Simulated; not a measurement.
Ho(fmdH)3 (C₃H₉HoN₆). Total charge 0; quintet. Geometry PBE0-D4/def2-SVP; atoms count from 1.

```xyz
19

Ho    0.029    0.048   -0.026
N    -0.494    0.614   -2.246
C    -1.008   -0.579   -2.485
N    -0.983   -1.469   -1.512
H    -0.538    1.262   -3.022
H    -1.448   -0.824   -3.474
H    -1.395   -2.365   -1.739
N    -0.133    2.104    1.102
C    -1.297    1.779    1.634
N    -1.821    0.613    1.313
H     0.229    3.006    1.382
H    -1.818    2.468    2.332
H    -2.708    0.403    1.752
N     2.349   -0.320   -0.113
C     2.297   -1.214    0.858
N     1.125   -1.459    1.411
H     3.269   -0.169   -0.507
H     3.211   -1.743    1.196
H     1.132   -2.157    2.143
```

In the def2 sets Ho takes a core potential; there is no spin–orbit coupling. With an open 4f shell the SCF may have ended on a state above the lowest.

(1) Estimate the Mulliken populations from the PBE0/def2-TZVP orbitals of the program.

(2) Where does the spin sit?

(3) And the Mayer bond orders between heavy atoms (over 0.3)?

Results:

(1) 
```
atom  charge (e)  spin (α − β)  d electrons
 Ho1        1.57          4.01        10.69
  N2       -0.63          0.00            –
  C3        0.22          0.00            –
  N4       -0.62          0.00            –
  H5        0.21          0.00            –
  H6        0.09          0.00            –
  H7        0.21          0.00            –
  N8       -0.63          0.00            –
  C9        0.22          0.00            –
 N10       -0.62          0.00            –
 H11        0.21          0.00            –
 H12        0.09          0.00            –
 H13        0.21          0.00            –
 N14       -0.63          0.00            –
 C15        0.22          0.00            –
 N16       -0.62          0.00            –
 H17        0.21          0.00            –
 H18        0.09          0.00            –
 H19        0.21          0.00            –
```
Mulliken values depend strongly on the basis.

(2) Summed by element: Ho 4.01, N 0.00, C -0.01, H 0.00, of 4 unpaired in all. Largest on single atoms: Ho1 4.01, C3 0.00, C9 0.00.

(3) Ho1–N2 0.38 (2.35 Å); Ho1–N4 0.37 (2.35 Å); Ho1–N8 0.38 (2.35 Å); Ho1–N10 0.37 (2.35 Å); Ho1–N14 0.38 (2.35 Å); Ho1–N16 0.37 (2.35 Å); N2–C3 1.44 (1.32 Å); C3–N4 1.46 (1.32 Å); N8–C9 1.44 (1.32 Å); C9–N10 1.46 (1.32 Å); N14–C15 1.44 (1.32 Å); C15–N16 1.46 (1.32 Å).
